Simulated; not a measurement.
He+, configuration 1s1. All-electron calculation, non-relativistic Kohn-Sham, BLYP, spin-polarised, spherical densities, point nucleus; open shells are filled with parallel spins first. Program: a radial shooting solver on a logarithmic mesh with Libxc functionals.

Radial electron density D(r) = 4 pi r^2 rho(r):

| r (bohr) | D(r) (e/bohr) |
|---|---|
| 0.03394 | 0.03295 |
| 0.03951 | 0.04365 |
| 0.046 | 0.05761 |
| 0.05355 | 0.07570 |
| 0.06234 | 0.09897 |
| 0.07258 | 0.1286 |
| 0.08449 | 0.1660 |
| 0.09836 | 0.2126 |
| 0.1145 | 0.2696 |
| 0.1333 | 0.3383 |
| 0.1552 | 0.4192 |
| 0.1807 | 0.5118 |
| 0.2103 | 0.6143 |
| 0.2448 | 0.7229 |
| 0.285 | 0.8313 |
| 0.3318 | 0.9309 |
| 0.3863 | 1.011 |
| 0.4497 | 1.059 |
| 0.5236 | 1.065 |
| 0.6095 | 1.022 |
| 0.7096 | 0.9273 |
| 0.826 | 0.7900 |
| 0.9616 | 0.6256 |
| 1.119 | 0.4552 |
| 1.303 | 0.3005 |
| 1.517 | 0.1773 |
| 1.766 | 0.09193 |
| 2.056 | 0.04106 |
| 2.394 | 0.01543 |
| 2.787 | 0.004753 |

D(r) has 1 maximum, at r = 0.495 bohr.

Run time: the run behind this took 0.02 s on one thread (processor not recorded).
